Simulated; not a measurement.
Reaction (ligand exchange at the Si–C bond): `[SiH3][C@@H]1N[Si@H]1Cl` + `CO[SiH](O)Cl` → `CO[SiH](Cl)O[SiH3]` + `Cl[SiH]1CN1`

Gas-phase electronic energies from the program, PBE0-D4/def2-TZVP geometries. CCSD(T)/CBS adds triple-zeta CCSD(T) − MP2 to the extrapolated MP2 energy (def2 sets, frozen cores). Functionals use def2-TZVPP. B3LYP here is the variant with VWN-RPA as its local correlation; programs differ in this. Each species was taken in one conformer, which may not be the lowest.

```tsv
level	ΔE (kcal/mol)	difference from CCSD(T)/CBS
PBE-D4	-20.5	3.4
r2SCAN-D4	-23.5	0.4
PBE0-D4	-22.1	1.8
B3LYP-D4	-24.7	-0.8
ωB97X-V	-24.1	-0.2
ωB97M-V	-23.8	0.1
B2PLYP	-24.9	-1.0
PBE	-20.7	3.2
r2SCAN	-23.5	0.4
PBE0	-22.2	1.7
B3LYP	-25.0	-1.1
HF/def2-TZVPP	-29.7	-5.8
MP2/def2-TZVPP	-23.9	0.0
SCS-MP2/def2-TZVPP	-25.2	-1.3
CCSD/def2-TZVPP	-25.0	-1.1
CCSD(T)/def2-TZVPP	-24.0	-0.1
HF/def2-QZVPP	-30.3	-6.4
MP2/def2-QZVPP	-24.1	-0.2
SCS-MP2/def2-QZVPP	-25.3	-1.4
HF/CBS(def2)	-30.3	-6.4
MP2/CBS(def2)	-23.9	0.0
CCSD/CBS(def2)	-24.9	-1.0
CCSD(T)/CBS	-23.9	0
```

Largest T1 diagnostic among the species: 0.012.

From PBE to PBE0 (25 % exact exchange), in def2-TZVPP and without D4, ΔE moves by −1.5 kcal/mol. In def2-TZVPP, CCSD(T) changes the Hartree–Fock value by +5.8 kcal/mol (the triples alone add +1.0 kcal/mol) and MP2 changes it by +5.8 kcal/mol.

CCSD(T)/CBS has its own doubt, a few kJ/mol and more with outer-core shells, so smaller differences from it don't rank the levels.

Wall-clock times of runs on species here (8 to 13 atoms): PBE-D4/def2-TZVPP single point (4 runs), 3 to 11 s each on 2 to 4 threads, plus one NVIDIA H100 GPU for one of the runs; PBE0-D4/def2-TZVP vibrational analysis (2 runs), 2.3 to 2.9 min each on 2 to 4 threads. They ran on various AMD EPYC, Arm Neoverse and Intel Xeon processors (where recorded). Some hosts and some GPUs were shared, so the times are rough. The program was a development build.
